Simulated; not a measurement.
`O[Si](O)(O)O[SiH2]F` + `[CH3][AlH][SiH3]` → `O[SiH](O)O[SiH2]F` + `[CH3][Al]([OH])[SiH3]`  (redistribution)

Program: an electronic-structure code. Geometries: PBE0-D4/def2-TZVP. ΔE: electronic, gas phase. CBS: MP2 limit from def2 TZ/QZ plus the TZ coupled-cluster correction, frozen cores. Functionals use def2-TZVPP. One conformer a species, not always the lowest.

`O[Si](O)(O)O[SiH2]F`:

```xyz
12

O    -0.597    1.774    0.823
Si   -0.826    0.486   -0.143
O    -2.324   -0.153   -0.086
O    -0.572    0.953   -1.680
O     0.231   -0.631    0.384
Si    1.793   -1.050    0.479
F     2.142   -2.010   -0.746
H    -1.018    2.594    0.564
H    -2.558   -0.675    0.682
H    -0.945    0.406   -2.372
H     1.999   -1.826    1.718
H     2.674    0.133    0.377
```

`[CH3][AlH][SiH3]`:

Cartesian coordinates in Å:
```
C 0.162 1.079 -1.564
Al -0.851 0.160 -0.171
Si 0.306 -1.114 1.588
H -0.086 2.146 -1.578
H 1.245 0.986 -1.454
H -0.112 0.689 -2.551
H -2.442 0.242 -0.193
H 1.247 -0.238 2.350
H 1.138 -2.202 0.992
H -0.606 -1.749 2.581
```

`O[SiH](O)O[SiH2]F`:

Z-matrix (Å, degrees):
```
Si
O 1 1.638
O 1 1.625 2 104.3
O 1 1.629 2 113.3 3 -120.7
H 1 1.472 2 112.1 3 120.6
H 2 0.958 1 117.9 3 179.3
Si 3 1.620 1 148.0 2 29.0
H 4 0.959 1 118.7 2 65.4
F 7 1.592 3 107.7 1 148.2
H 7 1.479 3 111.0 1 30.6
H 7 1.478 3 110.1 1 -95.2
```

`[CH3][Al]([OH])[SiH3]`:

```xyz
11

C    -1.578    1.260   -0.196
Al   -0.278    0.003    0.515
O    -0.477   -0.483    2.134
Si    1.614   -0.908   -0.768
H    -2.336    1.518    0.547
H    -2.087    0.848   -1.074
H    -1.093    2.185   -0.524
H     0.113   -1.097    2.568
H     1.153   -1.617   -1.998
H     2.540    0.171   -1.222
H     2.429   -1.880    0.018
```

```tsv
level	ΔE (kJ/mol)	difference from CCSD(T)/CBS
LDA (SPW92)	-26.8	1.9
BLYP-D4	-33.7	-5.0
r2SCAN-D4	-27.8	0.9
r2SCANh-D4	-25.9	2.8
ωB97X-V	-26.2	2.5
r2SCANh	-26.5	2.2
r2SCAN0	-23.9	4.8
LC-ωPBE	-26.8	1.9
CCSD(T)/def2-SVP	-33.3	-4.6
CCSD/CBS(def2)	-27.0	1.7
CCSD(T)/CBS	-28.7	0
```

Largest T1 diagnostic among the species: 0.013.

From BLYP to BHLYP (50 % exact exchange), in def2-TZVPP and without D4, ΔE moves by +13.4 kJ/mol. At CCSD(T), def2-SVP lies −4.6 kJ/mol from the extrapolated value and def2-TZVPP +1.5 kJ/mol. In def2-TZVPP, CCSD(T) changes the Hartree–Fock value by −10.6 kJ/mol (the triples alone add −1.7 kJ/mol) and MP2 changes it by −15.2 kJ/mol.

CCSD(T)/CBS has its own doubt, a few kJ/mol and more with outer-core shells, so smaller differences from it don't rank the levels.

Wall-clock times of runs on species here (10 to 12 atoms): BLYP-D4/def2-TZVPP single point (4 runs), 1.1 to 13 s each on 2 to 4 threads, plus one NVIDIA H100 GPU for one of the runs; r2SCAN-D4/def2-TZVPP single point (4 runs), 2.4 to 14 s each on 2 to 4 threads, plus one NVIDIA H100 GPU for one of the runs; LC-wPBE/def2-TZVPP single point (2 runs), 3.3 to 14 s each on 2 threads, plus one NVIDIA H100 GPU for one of the runs; CCSD(T)/def2-TZVPP single point (4 runs), 29 s to 16 min each on 2 to 4 threads, plus one NVIDIA H100 GPU for one of the runs. The processor was Intel Xeon Platinum 8488C (where recorded). Some hosts and some GPUs were shared, so the times are rough. The program was a development build.
